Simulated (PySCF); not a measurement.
Ligand exchange on a metal centre used in film growth or etching (Ti NH2-CH3). Isolated molecules, 0 K electronic values unless said otherwise. One relaxed conformer stands for each flexible species; it need not be the lowest.

The numbers are results of PBE-D3(BJ)/def2-TZVP // TPSS-D3(BJ)/def2-SVP run with PySCF, not measurements. 

```
species                                       HOMO–LUMO gap (eV)  HOMO (eV)  mean distance from the central atom to its bonded neighbours (Å)
--------------------------------------------  ------------------  ---------  ----------------------------------------------------------------
0 of 4 NH2 replaced by CH3 ([Ti(NH2)4])                     3.69      -5.42                                                             1.900
1 of 4 NH2 replaced by CH3                                  3.67      -5.55                                                             1.946
3 of 4 NH2 replaced by CH3 ([Ti(NH2)(CH3)3])                3.26      -5.91                                                             2.035
4 of 4 NH2 replaced by CH3 ([Ti(CH3)4])                     3.45      -6.14                                                             2.079
```
